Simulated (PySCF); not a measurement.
A side-by-side comparison of computed properties.

First species: [NiCl(CO)3]-, C3ClNiO3 (charge -1 and singlet state).
Structure used (PBE0-D3(BJ)/def2-SVP), in Å, numbered top down from 1:
```xyz
8
C3ClNiO3 angstrom
Ni     0.0147    0.0037    0.0767
Cl    -0.1887    0.2477    2.3666
C      1.7628   -0.1034   -0.1883
O      2.9038   -0.1822   -0.3309
C     -0.7627    1.4788   -0.5282
O     -1.2732    2.4553   -0.8649
C     -0.8693   -1.5010   -0.2302
O     -1.4492   -2.4846   -0.3846
```

Second species: B(NCMe)F3, C2H3BF3N.
Bonds: B1–N2, B1–F8, B1–F9, B1–F10, N2–C3, C3–C4. Hydrogens: H5, H6, H7 on C4.

Levels: CAM-B3LYP/def2-SVPD for HOMO energy, LUMO energy, HOMO–LUMO gap, static isotropic polarisability and electronic spatial extent ⟨r²⟩ about the centre of nuclear charge; TDDFT CAM-B3LYP/def2-SVPD for lowest singlet excitation; TDA CAM-B3LYP/def2-SVPD for lowest triplet excitation (Tamm–Dancoff); PBE0-D3(BJ)/def2-SVP for rotational constant A and rotational constant C. Geometries: PBE0-D3(BJ)/def2-SVP. Each species is one conformer at its optimised geometry, gas phase, non-relativistic unless stated. Electronic properties by PySCF.

(1) Which of the two has the higher HOMO energy, and by how much?

(2) Which has the higher HOMO–LUMO gap?

(3) Which of the two has the higher S1 energy, and by how much?

(4) Which of the two has the higher rotational constant A, and by how much?

(5) Which has the higher LUMO energy?

(6) Which of the two has the higher static isotropic polarisability, and by how much?

(7) Which of the two has the higher ⟨r²⟩, and by how much?

(8) Which has the higher T1 energy?

Results:

(1) The first: -3.57 eV against -11.87 eV, a difference of 8.30 eV.

(2) The second: 12.11 eV against 7.41 eV, a difference of 4.70 eV.

(3) The second: 7.81 eV against 3.52 eV, a difference of 4.29 eV.

(4) The second: 4.919 GHz against 1.124 GHz, a difference of 3.795 GHz.

(5) The first: 3.84 eV against 0.24 eV, a difference of 3.60 eV.

(6) The first: 100.6 au against 45.7 au, a difference of 54.9 au.

(7) The first: 1414 bohr² against 911 bohr², a difference of 503 bohr².

(8) The second: 6.45 eV against 2.99 eV, a difference of 3.46 eV.

On the first: The vertical singlet–triplet gap S1 − T1 is 0.53 eV (TDDFT singlet less Tamm–Dancoff triplet). In wavenumbers S1 is 28400 cm⁻¹ (1 eV = 8065.54 cm⁻¹).

On the second: The principal polarisabilities are 37.5, 37.5 and 62.1 au; their mean is the isotropic value. The vertical singlet–triplet gap S1 − T1 is 1.36 eV (TDDFT singlet less Tamm–Dancoff triplet).

Wall times with 8 to 10 atoms in the input: TDDFT CAM-B3LYP/def2-SVPD (2 runs), 30 to 65 s each; PBE0-D3(BJ)/def2-SVP geometry optimisation (2 runs), 35 s to 2.6 min each. They ran on one thread of Arm Neoverse V1 or Arm Neoverse V2. This isn't a like-for-like benchmark. The hosts were shared, so the times are rough.
